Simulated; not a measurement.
Series: Si29H36 with surface Si-H replaced by Si-Br. All species are isolated molecules in the gas phase. Each species was relaxed from one start; no search for lower structures was made at this level. All members: neutral, multiplicity 1. Level: PBE-D3(BJ)/def2-SVP.  The ionisation energy is E(N − 1 electrons) − E(N electrons) at the parent's geometry.

```csv
species,k (number of Br groups),vertical ionisation energy (Delta-SCF) (eV)
Si29H36 nanodot,0,7.55
"Si29H35(Br)1 nanodot, groups spread as far apart as possible",1,7.55
"Si29H34(Br)2 nanodot, groups spread as far apart as possible",2,7.54
"Si29H32(Br)4 nanodot, groups spread as far apart as possible",4,7.55
"Si29H30(Br)6 nanodot, groups spread as far apart as possible",6,withheld
"Si29H27(Br)9 nanodot, groups spread as far apart as possible",9,7.39
"Si29H24(Br)12 nanodot, groups spread as far apart as possible",12,7.34
```

Task: Fit vertical ionisation energy (Delta-SCF) = a + b·x to the 6 complete rows by least squares, with x = k, the number of Br groups. Give a, b and the rms residual, and predict the withheld value.

Result: Means of the 6 rows: x̄ = 4.6667, ȳ = 7.4867 eV. Σ(x − x̄)² = 115.33 and Σ(x − x̄)(y − ȳ) = -2.2067, so b = -0.019 and a = ȳ − b·x̄ = 7.575 eV. The rms residual is 0.024 eV. At x = 6 the line gives 7.46 eV. The run for Si29H30(Br)6 nanodot, groups spread as far apart as possible gave 7.49 eV, so the line is off by 0.03 eV, within twice the rms residual.

Codes: unnamed code.
